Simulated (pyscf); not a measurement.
O=Hf(OH)–OH, singlet

Gas-phase minimum from PySCF at ωB97X-D3(BJ)/def2-SVP, one conformer. 

```
Hf
O 1 1.7685
O 1 1.9673 2 112.38
H 3 0.9595 1 141.83 2 -5.65
O 1 1.9677 2 112.40 3 -134.93
H 5 0.9594 1 142.11 2 6.07
```
Charge 0, spin multiplicity 1.

Properties at ωB97X-D3(BJ)/def2-SVP:

```json
{
  "harmonic_wavenumbers_unscaled": "96, 171, 196, 368, 393, 499, 521, 673, 676, 938, 3985, 3987 cm⁻¹",
  "zero_point_energy": "17.9 kcal/mol",
  "rotational_symmetry_number": "1",
  "Entropy of this conformer at 298 K and 1 atm, rigid rotor and harmonic oscillator, modes under 100 cm⁻¹ raised to 100": "335.6 J/(mol K)",
  "dipole_moment": "3.48 D"
}
```

Single-point totals, which compare only within one level:

| level | total energy (hartree) |
|---|---|
| ωB97X-D3(BJ)/def2-TZVP | -275.20554 |
| PBE/def2-TZVP | -274.94211 |
| r²SCAN/def2-TZVP | -275.06611 |
| B3LYP-D3(BJ)/def2-TZVP | -275.17355 |
| PBE0-D3(BJ)/def2-TZVP | -274.89444 |
| M06-2X/def2-TZVP | -274.96327 |
| ωB97M-D3(BJ)/def2-TZVP | -275.15894 |

Soft torsions are taken as harmonic, which can shift the entropy by several J/(mol K). Elements past Kr carry the def2 core potentials, without spin-orbit coupling.
